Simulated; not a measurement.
Program: an electronic-structure code. Geometries: PBE0-D4/def2-TZVP. ΔE: electronic, gas phase. CCSD(T)/CBS is the MP2 limit (def2-TZVPP, def2-QZVPP) plus CCSD(T) − MP2 in def2-TZVPP, frozen cores. This one scheme is used for every species. DFT in def2-TZVPP. Each species was taken in one conformer, which may not be the lowest.

`CO[Si]F` + `NC[SiH3]` → `F[SiH]` + `COC(N)[SiH3]`  (redistribution)

`CO[Si]F`:

```xyz
7

C    -0.724   -0.278    0.272
O    -0.050   -0.006   -0.942
Si    1.438    0.562   -1.277
F     2.068    0.781    0.201
H    -0.098   -0.049    1.137
H    -1.634    0.323    0.314
H    -1.000   -1.334    0.295
```

`NC[SiH3]`:

```xyz
10

N     1.110   -0.339    0.972
C     0.530    0.464   -0.098
Si   -1.094   -0.296   -0.672
H     0.503   -0.353    1.782
H     2.000    0.036    1.273
H     1.211    0.451   -0.957
H     0.370    1.525    0.151
H    -2.006   -0.454    0.497
H    -0.872   -1.631   -1.284
H    -1.752    0.597   -1.665
```

`F[SiH]`:

Cartesian coordinates in Å:
```
F 1.108 -0.527 -0.184
Si -0.240 0.248 -0.611
H -0.869 0.279 0.795
```

`COC(N)[SiH3]`:

Z-matrix (Å, degrees):
```
C
O 1 1.409
H 1 1.099 2 110.8
H 1 1.090 2 107.1 3 118.8
H 1 1.094 2 111.3 3 -121.3
C 2 1.408 1 113.6 3 62.7
Si 6 1.903 2 105.8 1 -171.0
N 6 1.447 2 111.7 1 64.5
H 6 1.103 2 109.4 1 -53.3
H 7 1.488 6 108.0 2 -69.2
H 7 1.489 6 108.1 2 173.6
H 7 1.486 6 112.9 2 52.6
H 8 1.011 6 113.4 2 86.9
H 8 1.009 6 112.9 2 -147.6
```

```tsv
species	r2SCAN energy (Eh)
`CO[Si]F`	-504.51164
`NC[SiH3]`	-386.50525
`F[SiH]`	-389.91076
`COC(N)[SiH3]`	-501.01296
```

Task: Work out ΔE.

Result: ΔE = (-389.91076) + (-501.01296) − (-504.51164) − (-386.50525) = 0.09317 Eh = +58.5 kcal/mol. CCSD(T)/CBS gives +57.6 kcal/mol.

Largest T1 diagnostic among the species: 0.015.

From PBE to PBE0 (25 % exact exchange), in def2-TZVPP and without D4, ΔE moves by +0.9 kcal/mol. The D4 term adds −0.9 kcal/mol with B3LYP and −0.6 kcal/mol with PBE0; it sums over pairs of atoms, weighted by their polarisabilities, and B3LYP, whose exchange is more repulsive, gets the larger term.

B3LYP here is the variant with VWN-RPA as its local correlation; programs differ in this.

Wall times of runs on species here (3 to 14 atoms): PBE0-D4/def2-TZVPP single point (4 runs), 0.4 to 3.8 s each on 2 to 4 threads; CCSD(T)/def2-QZVPP single point, 4.4 s on 2 threads; MP2/def2-QZVPP single point (3 runs), 8.5 to 37 s each on 2 to 4 threads; PBE0-D4/def2-TZVP relaxation (4 runs), 3 to 42 s each on 2 to 4 threads; CCSD(T)/def2-TZVPP single point (4 runs), 0.75 s to 5.7 min each on 2 to 4 threads; PBE0-D4/def2-TZVP vibrational analysis (3 runs), 3.7 to 81 s each on 2 threads. They ran on Arm Neoverse V1 or Arm Neoverse V2 (where recorded). Some hosts were shared with other jobs. The program was a development build.
